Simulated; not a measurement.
The same path of H₃ISi₂ (6 atoms, charge 0, multiplicity 1) was run 3 times with different band settings. Lost on the way: Si2–H6. Made: Si1–H6.

Method: RKS revPBE-D4/def2-SVP.

Relaxed end points:

```xyz
6
Properties=species:S:1:pos:R:3
Si -0.638 0.365 -1.011
Si 0.474 -0.039 0.866
I 1.969 -1.992 0.973
H -1.265 -0.867 -1.614
H -1.686 1.434 -0.808
H 1.145 1.099 1.594
```

```xyz
6
Properties=species:S:1:pos:R:3
Si -0.384 0.502 -0.330
Si -0.321 -0.955 1.623
I 1.871 -1.998 0.977
H -0.360 -0.322 -1.594
H -1.627 1.360 -0.347
H 0.820 1.414 -0.328
```

Common settings: climbing image yes; optimiser quadratic models (default); start path through a guess of the saddle point; force threshold 0.05 eV/Å; iteration limit 60; end points relaxed.

| run | movable images | spring |
| --- | --- | --- |
| 1 | 9 | 5.0 eV/Å² |
| 2 | 9 | 20.0 eV/Å² |
| 3 | 1 | 5.0 eV/Å² |

(1) What does each run give, and how far can it be trusted?

## Answers

(1) Run 1: converged after 9 iterations, highest image 0.513 eV above the first end. A vibrational analysis at the climbing image gives one clearly imaginary mode, 587i cm⁻¹: a first-order saddle point.
Run 2: converged after 9 iterations, highest image 0.512 eV above the first end. Another band between the same ends (9 images) ends at a top of the same energy, where a vibrational analysis finds 1 clearly imaginary mode.
Run 3: converged after 9 iterations, highest image 0.513 eV above the first end. Another band between the same ends (9 images) ends at a top of the same energy, where a vibrational analysis finds 1 clearly imaginary mode. So few images can step over the top or miss a turn of the path.
The orbitals stay closed-shell, which can raise the energy where a bond breaks towards radicals; this wasn't checked here.

Wall times: revPBE-D4/def2-SVP relaxation (2 runs, 6 atoms), 11 to 27 s each; revPBE-D4/def2-SVP vibrational analysis, 36 s; revPBE-D4/def2-SVP path search (3 runs, 6 atoms), 17 s to 2.1 min each. They ran on one thread of Intel Xeon Platinum 8488C (Sapphire Rapids). Launch command: `dft run input.yaml --threads 1 --pin off --max-ram 2048MiB --backend cpu --events-out ev --progress --plain --runs-dir out`. Each time covers all that its run computed. The hosts were shared, and the program was a development build.
